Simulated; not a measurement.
`C[O][Zr]([NH2])([NH2])[NH2]` from Hartree–Fock to CCSD(T)

Cartesian coordinates in Å:
```
C -1.980 -1.737 -0.773
O -0.980 -0.862 -0.382
Zr 0.410 0.359 0.160
N -0.334 2.235 0.517
N 1.856 0.539 -1.280
N 1.333 -0.269 1.878
H -2.872 -1.190 -1.102
H -2.271 -2.394 0.055
H -1.643 -2.368 -1.605
H 0.070 3.093 0.168
H -1.220 2.452 0.952
H 1.703 0.557 -2.279
H 2.851 0.494 -1.109
H 1.530 0.318 2.677
H 1.548 -1.226 2.124
```

Total charge 0; spin multiplicity 1. Correlated methods include outer-core shells of Zr, which these sets cover unevenly. Zr: def2 effective core potential. The geometry is a stationary point of PBE0-D4/def2-TZVP. It is one conformer, not always the lowest. Frozen core, restricted reference.

```tsv
basis	HF (Eh)	MP2 corr.
def2-SVP	-327.80007	-1.10152
def2-TZVPP	-328.15196	-1.42268
def2-QZVPP	-328.17030	-1.55074
```

Question: Estimate the CCSD correlation energy and the (T) correction in each basis where they were run (hartree).

Answer: 
```
   basis  CCSD corr.       (T)
def2-SVP    -1.14704  -0.03576
```

Wall-clock times of runs on this molecule (15 atoms): PBE0-D4/def2-SVP single point, 1.8 s; MP2/def2-TZVPP single point, 7 s; MP2/def2-QZVPP single point, 43 s; PBE0-D4/def2-TZVP vibrational analysis, 5.7 min. They ran on 4 threads of Arm Neoverse V2. The hosts were shared with other jobs. The program was a development build.
